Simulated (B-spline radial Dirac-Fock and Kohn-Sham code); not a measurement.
## Ionisation of each subshell: Md⁸¹⁺

System: mendelevium as Md⁸¹⁺ in the configuration [Ar] 3d2; nuclear rms radius 5.8921 fm (A = 258).

Level of theory: Dirac-Fock ΔSCF + Breit + QED; an atomic code on a B-spline grid. The model has no electron correlation. Energies are counted from the vacuum level.

All terms are in eV, carry their sign (relaxation lowers the binding energy) and add up to the binding energy; ⟨r⟩ is the mean radius of the orbital in the initial state.

```tsv
subshell	−ε (Koopmans)	relaxation	Breit	self-energy	vacuum polarisation	binding energy	⟨r⟩ (bohr)
K (1s)	153945.4	-49.19	-669.25	-506.09	146.36	152867.2	0.012
L1 (2s)	35679.9	-12.40	-87.38	-90.16	25.56	35515.5	0.048
L2 (2p1/2)	34789.0	-16.79	-141.96	-13.20	4.36	34621.4	0.039
L3 (2p3/2)	28541.3	-11.54	-67.29	-9.03	-0.61	28452.9	0.050
M1 (3s)	13802.5	-1.68	-21.24	-23.47	6.71	13762.9	0.122
M2 (3p1/2)	13433.3	-2.22	-34.43	-4.40	1.34	13393.5	0.113
M3 (3p3/2)	11781.5	-1.47	-16.23	-3.12	-0.16	11760.5	0.131
M4,5 (3d)	11168.0	-1.96	-10.19	0.34	-0.18	11156.0	0.116
```

For the deepest level, K (1s), the Breit terms make up -0.438 % of the binding energy, QED -0.235 % and orbital relaxation -0.032 %.

Going to the tabulated ground configuration of the next ion removes an electron from M4,5 (3d), computed at 11156.0 eV. NIST lists 11350 ± 160 eV as the ionisation energy of this species (theoretical), +194.01 eV from the computed value. Where a p, d or f shell is open in either ion the computed value averages over both j values and all terms, while the table refers to the lowest levels; that difference holds spin-orbit splitting (largest in heavy or highly charged ions), term energies where several electrons share open shells, and correlation, and it can reach 10 % or more.
